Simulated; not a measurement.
Fr+, configuration [Rn]. All-electron calculation, Dirac Kohn-Sham, B86b exchange with PBE correlation, spin-unpolarised, spherical densities, finite nucleus; Fermi nuclear charge, rms radius 5.6951 fm. Program: a radial shooting solver on a logarithmic mesh with Libxc functionals.

Unscreened Slater integrals over Kohn-Sham orbitals (eV). Large and small components are both included.

integral          value
F0(6p3/2,6p3/2)  10.565
F2(6p3/2,6p3/2)  5.7356
F0(6p3/2,6p1/2)  11.193
G2(6p3/2,6p1/2)  5.8214
F0(6p3/2,6s1/2)  11.810
G1(6p3/2,6s1/2)  6.9316
F0(6p3/2,5d5/2)  13.060
F2(6p3/2,5d5/2)  4.0469
G1(6p3/2,5d5/2)  1.2569
G3(6p3/2,5d5/2)  1.1570
F0(6p1/2,6p1/2)  11.995
F0(6p1/2,6s1/2)  12.810
G1(6p1/2,6s1/2)  8.6483
F0(6p1/2,5d5/2)  14.572
G3(6p1/2,5d5/2)  1.8190
F0(6s1/2,6s1/2)  13.868
F0(6s1/2,5d5/2)  16.377
G2(6s1/2,5d5/2)  3.1406
F0(5d5/2,5d5/2)  23.349
F2(5d5/2,5d5/2)  12.337
F4(5d5/2,5d5/2)  8.3392

The run behind this took 0.13 s of wall time on one thread (processor not recorded).
